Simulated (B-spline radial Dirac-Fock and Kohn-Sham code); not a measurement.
**Electron momentum distribution of Es³²⁺: Compton profiles**

System: Es³²⁺, configuration [Kr] 4d10 4f14 5s2 5p5.

These are calculated numbers from a radial finite-basis atomic code; the model is the impulse approximation on relativistic Hartree-Fock (Dirac-Fock) wave functions, averaged over the configuration. pz is in atomic units of momentum; subshell profiles are per electron, for a selection of subshells; open shells are spread over both j values by their weights.

| pz | J total | J 2p1/2 | J 4f5/2 | J 5p3/2 |
| --- | --- | --- | --- | --- |
| 0 | 3.334 | 0.0113 | 0.0399 | 0.126 |
| 0.32 | 3.326 | 0.0113 | 0.0399 | 0.126 |
| 0.43 | 3.319 | 0.0113 | 0.0399 | 0.126 |
| 0.58 | 3.307 | 0.0113 | 0.0399 | 0.126 |
| 0.77 | 3.286 | 0.0113 | 0.0399 | 0.126 |
| 1 | 3.253 | 0.0113 | 0.0399 | 0.125 |
| 1.4 | 3.175 | 0.0113 | 0.0399 | 0.121 |
| 1.9 | 3.043 | 0.0113 | 0.0399 | 0.111 |
| 2.5 | 2.851 | 0.0113 | 0.0399 | 0.0909 |
| 3.3 | 2.582 | 0.0113 | 0.0399 | 0.0589 |
| 4.4 | 2.271 | 0.0113 | 0.0396 | 0.0261 |
| 6 | 1.940 | 0.0113 | 0.0381 | 0.0144 |
| 8 | 1.532 | 0.0113 | 0.0333 | 0.0122 |
| 11 | 0.9944 | 0.0112 | 0.0222 | 0.00345 |
| 14 | 0.6698 | 0.0109 | 0.0125 | 0.00168 |
| 19 | 0.3825 | 0.0103 | 0.00405 | 0.00125 |
| 26 | 0.1962 | 0.00889 | 0.000787 | 0.000273 |

J(0) = 3.334. The 5p3/2 subshell gives the largest part, 13 %.

Mean momentum ⟨p⟩ by subshell (a.u.): 1s1/2 129, 2s1/2 45.8, 2p1/2 59.0, 2p3/2 45.1, 3s1/2 22.4, 3p1/2 26.6, 3p3/2 22.4, 3d3/2 26.9, 3d5/2 25.8, 4s1/2 12.2, 4p1/2 13.7, 4p3/2 12.0, 4d3/2 13.6, 4d5/2 13.1, 4f5/2 14.6, 4f7/2 14.4, 5s1/2 6.99, 5p1/2 7.63, 5p3/2 6.98.
